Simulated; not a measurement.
Neutral neptunium: order these configurations by energy. Method: scalar-relativistic Kohn-Sham, r2SCAN, spin-polarised, spherical densities, finite nucleus; meta-GGA in the generalised Kohn-Sham scheme; Fermi nuclear charge, rms radius of each element as measured or else 0.836 A^(1/3) + 0.57 fm; computed with a radial shooting solver on a logarithmic mesh with Libxc functionals. Open shells are filled with parallel spins first. [Rn] 5f4 6d1 7s1 7p1; [Rn] 5f4 6d1 7s2; [Rn] 5f4 6d2 7s1; [Rn] 5f4 7s2 7p1; [Rn] 5f5 6d1 7s1; [Rn] 5f5 7s1 7p1; [Rn] 5f5 7s2.

Answer. From the lowest, in eV above it: [Rn] 5f5 7s2 0.000; [Rn] 5f5 6d1 7s1 1.186; [Rn] 5f4 6d1 7s2 1.592; [Rn] 5f5 7s1 7p1 1.820; [Rn] 5f4 6d2 7s1 2.054; [Rn] 5f4 7s2 7p1 3.355; [Rn] 5f4 6d1 7s1 7p1 3.489.

Cost: 7 timed runs behind this took 0.31 to 3.7 s of wall time each (median 0.34 s), on one thread (processor not recorded).
